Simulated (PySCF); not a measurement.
Species: C7H7F2 (doublet state).
Cartesian coordinates in Å at the GFN2-xTB level; atoms count from 1:
```xyz
16
C7H7F2 angstrom
C      1.3099    1.6846   -0.2416
C      0.5646    0.5445   -0.2105
C      0.0852    0.0566    1.0273
C     -0.7730   -1.0272    1.2730
C     -1.1828   -1.4406    2.4952
F     -1.2485   -1.7214    0.2114
C      0.2955   -0.1803   -1.4583
C     -0.0003    0.4314   -2.5928
F     -0.2139   -0.2508   -3.7279
H      1.5262    2.2338    0.6577
H      1.7175    2.0639   -1.1602
H      0.3892    0.5974    1.9112
H     -1.8493   -2.2767    2.5941
H     -0.8510   -0.9437    3.3853
H      0.3386   -1.2586   -1.4388
H     -0.1155    1.4962   -2.7365
```

The hyperfine couplings belong to this conformer and change with its torsions.

Identity: `F/C=C/C(=C\C(=C)F)[CH2]` [radical].

The calculation used UKS B3LYP, pcH-1 on C F H, non-relativistic, mean-field spin-orbit, GIAO in PySCF. The structure is a single GFN2-xTB conformer in the gas phase; no vibrational or solvent corrections. A GFN2-xTB geometry isn't a minimum of the functional, and hyperfine couplings can be far from their values at a DFT geometry. The frame is twisted about the C2–C7 bond at this geometry (dihedral C3–C2–C7–H15 = -39°); couplings at other torsion angles weren't computed. Stability of the SCF solution: not tested. ⟨S²⟩ is 0.796 where a pure state has 0.75.

**Question.** Match the computed a_iso(19F) values -26.5, -5.5 MHz with the sites F6; F9.

**Answer.** 
```
site  a_iso (MHz)  ρ(0) (bohr⁻³)         position  distance from C3 (Å)  bound to  spin population there  largest |T| (MHz)
  F6        -26.5        -0.0063  2 bonds from C5                  2.37        C4                  -0.20               71.3
  F9         -5.5        -0.0013  4 bonds from C1                  4.77        C8                  -0.04               25.9
```

ρ(0) is the spin density at the nucleus and T the dipolar tensor. The Mulliken spin populations are largest on C3 (+0.54), C5 (+0.50), C1 (+0.50) and C2 (-0.22). Three atoms exceed +0.15. The positive populations add up to 1.58 and the negative ones to -0.58, together 2S = 1. The angles at C3 add up to 360.0°, so it is planar. Main spin sites, with 60 % or more of the largest population: C1, C3, C5; positions count bonds from the nearest.

H10 and H11 aren't averaged: C1 is flat or nearly so (angle sum 360°), and its turn about the short C1–C2 bond (1.36 Å) is taken as slow.

The SMILES `[CH2]C(=C/C(=C)F)/C=C/F` draws the unpaired electron on C1, whose computed spin population is only +0.50.

The run took 86 s (grids of density and orbitals included) on one thread, Arm Neoverse V2 (aarch64), no GPU, shared host with 96 logical CPUs at a one-minute load of 67, and the process peaked at 1.1 GiB of memory.
